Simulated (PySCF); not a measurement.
Cartesian coordinates in Å; atom numbers follow the order of the lines, from 1:
```xyz
21

Ge    0.1578    2.1309    0.3434
H    -0.0443    2.2775    1.8681
H     1.6665    2.2095    0.0151
C    -0.8709    3.4318   -0.6608
H    -0.5539    4.4557   -0.4147
H    -1.9390    3.3227   -0.4256
H    -0.7278    3.2633   -1.7375
O    -0.4522    0.5388   -0.1540
Si    0.0271   -1.0499    0.0347
C     1.7070   -1.2982   -0.7677
C    -1.2659   -2.1000   -0.8191
C     0.1211   -1.4730    1.8619
H     2.0299   -2.3494   -0.7018
H     2.4803   -0.6810   -0.2826
H     1.6744   -1.0197   -1.8329
H    -1.3353   -1.8377   -1.8863
H    -1.0261   -3.1726   -0.7458
H    -2.2578   -1.9401   -0.3683
H     0.8873   -0.8710    2.3764
H    -0.8444   -1.2875    2.3584
H     0.3795   -2.5341    2.0095
```

Geometry: PBE0-D3(BJ)/def2-SVP; GIAO absolute shieldings from PySCF 2.14, gas phase, non-relativistic, averaged over equivalent atoms.

At PBE/pcSseg-1 (pcSseg-2 on Ge) (242 basis functions):
| atoms | σ (ppm) |
| --- | --- |
| Ge1 | 1294.2 |
| H2/H3 | 25.69 |
| H5/H6/H7 | 30.62 |
| H13/H14/H15/H16/H17/H18/H19/H20/H21 | 31.12 |
| C10/C11/C12 | 178.7 |
| C4 | 179.9 |
| O8 | 274.0 |
| Si9 | 314.0 |

Estimate the result of repeating the calculation with PBE0/pcSseg-1 (pcSseg-2 on Ge).

## Answers


```
                              atoms  σ at PBE0/pcSseg-1 (pcSseg-2 on Ge)  change
                                Ge1                               1359.4   +65.2
                              H2/H3                                26.03   +0.34
                           H5/H6/H7                                30.71   +0.09
H13/H14/H15/H16/H17/H18/H19/H20/H21                                31.19   +0.07
                        C10/C11/C12                                183.0    +4.3
                                 C4                                185.2    +5.3
                                 O8                                290.3   +16.3
                                Si9                                332.4   +18.4
```

The largest change is at Ge1 (germanium bonded to C, O, 2 H). Cost: 242 basis functions.

Relativistic effects, spin–orbit coupling among them, are left out; they matter for Ge and for the light atoms bonded to it.

Wall times with 21 atoms in the input: PBE/pcSseg-1 Ge:pcSseg-2 NMR shielding, 36 s; PBE0/pcSseg-1 Ge:pcSseg-2 NMR shielding, 40 s. They ran on 2 threads of Intel Xeon at 2.6 GHz. This isn't a like-for-like benchmark. The hosts were shared, so the times are rough.
